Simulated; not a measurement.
Mt, 109 electrons, occupied as [Rn] 5f14 6d7 7s2 (a chosen configuration; the ground configuration is not known). Method: scalar-relativistic Kohn-Sham, r2SCAN, spin-polarised, spherical densities, finite nucleus; open shells are filled with parallel spins first (spin-orbit coupling, left out, can overturn this in heavy ions); meta-GGA in the generalised Kohn-Sham scheme; Fermi nuclear charge, rms radius 6.02 fm (estimated from 0.836 A^(1/3) + 0.57 fm); computed with a radial shooting solver on a logarithmic mesh with Libxc functionals.

Local quantities along the radius. ELF = 1/(1 + alpha^2) is the electron localisation function; alpha = (tau - tau_W)/tau_unif compares the Pauli kinetic energy density with that of the uniform gas (summed over spins); r v_xc is r times the local exchange-correlation potential of spin up (hartree bohr, multiplicative part alone); -r V(r) is the screened charge that the Kohn-Sham potential of spin up presents (atomic units); 4 pi r^2 rho is in e/bohr. tau is taken from the large components.

| r (bohr) | ELF | alpha | r v_xc | -r V(r) | 4 pi r^2 rho |
|---|---|---|---|---|---|
| 0.000862 | 1.000 | 0.01635 | -0.2152 | 108.3 | 49.43 |
| 0.001187 | 1.000 | 0.02113 | -0.2541 | 108.0 | 68.28 |
| 0.001622 | 0.999 | 0.02852 | -0.3004 | 107.7 | 90.84 |
| 0.002216 | 0.998 | 0.04101 | -0.3545 | 107.1 | 116.4 |
| 0.003027 | 0.996 | 0.06399 | -0.4161 | 106.5 | 141.7 |
| 0.004135 | 0.988 | 0.1107 | -0.4844 | 105.5 | 161.6 |
| 0.005695 | 0.954 | 0.2201 | -0.5631 | 104.3 | 169.6 |
| 0.00778 | 0.814 | 0.4788 | -0.6206 | 102.8 | 162.3 |
| 0.01063 | 0.496 | 1.008 | -0.5427 | 100.7 | 147.3 |
| 0.01452 | 0.334 | 1.413 | -0.6421 | 98.14 | 145.2 |
| 0.01984 | 0.495 | 1.010 | -0.7792 | 94.94 | 174.0 |
| 0.02732 | 0.729 | 0.6099 | -0.9922 | 90.88 | 217.5 |
| 0.03732 | 0.703 | 0.6507 | -1.078 | 85.92 | 220.6 |
| 0.05099 | 0.404 | 1.214 | -1.015 | 79.89 | 184.6 |
| 0.06965 | 0.441 | 1.127 | -1.193 | 73.02 | 192.4 |
| 0.09592 | 0.695 | 0.6620 | -1.531 | 65.06 | 224.8 |
| 0.131 | 0.467 | 1.068 | -1.380 | 56.22 | 174.6 |
| 0.179 | 0.423 | 1.168 | -1.522 | 47.12 | 156.1 |
| 0.2446 | 0.707 | 0.6442 | -1.896 | 38.15 | 167.8 |
| 0.3341 | 0.403 | 1.217 | -1.455 | 29.35 | 93.02 |
| 0.4601 | 0.471 | 1.059 | -1.647 | 21.64 | 68.51 |
| 0.6286 | 0.628 | 0.7693 | -1.801 | 14.91 | 61.82 |
| 0.8588 | 0.457 | 1.090 | -1.556 | 9.534 | 34.81 |
| 1.173 | 0.503 | 0.9931 | -1.495 | 5.932 | 19.02 |
| 1.603 | 0.487 | 1.026 | -1.401 | 3.570 | 9.641 |
| 2.207 | 0.442 | 1.123 | -1.235 | 2.082 | 4.431 |
| 3.016 | 0.412 | 1.194 | -0.9724 | 1.214 | 1.761 |
| 4.12 | 0.209 | 1.948 | -0.5159 | 0.5579 | 0.4391 |
| 5.628 | 0.028 | 5.881 | -0.2989 | 0.3027 | 0.05411 |
| 7.689 | 0.001 | 36.39 | -0.1152 | 0.1154 | 0.002761 |

On this mesh the ELF has minima near r = 0.015, 0.060, 0.15, 0.39, 0.86 bohr, which separate the shells, and maxima near 0.032 (0.75), 0.096 (0.70), 0.24 (0.71), 0.54 (0.64), 1.4 (0.52).

Self-consistent cycle (total energy in hartree, residual of the potential): 1: -43587.80383, 2e+01; 2: -43594.14017, 9e+00; 3: -43594.92659, 2e+00; 4: -43594.79978, 2e-01; 5: -43594.92615, 1e-02; 6: -43594.92799, 8e-03; 7: -43594.93110, 2e-03; 8: -43594.93107, 4e-04; 9: -43594.93110, 2e-04; 10: -43594.93110, 9e-06.

Time and hardware: the calculation behind this took 0.48 s (wall time) on one thread of Intel Xeon Platinum 8259CL. The host was shared, so the time is rough.
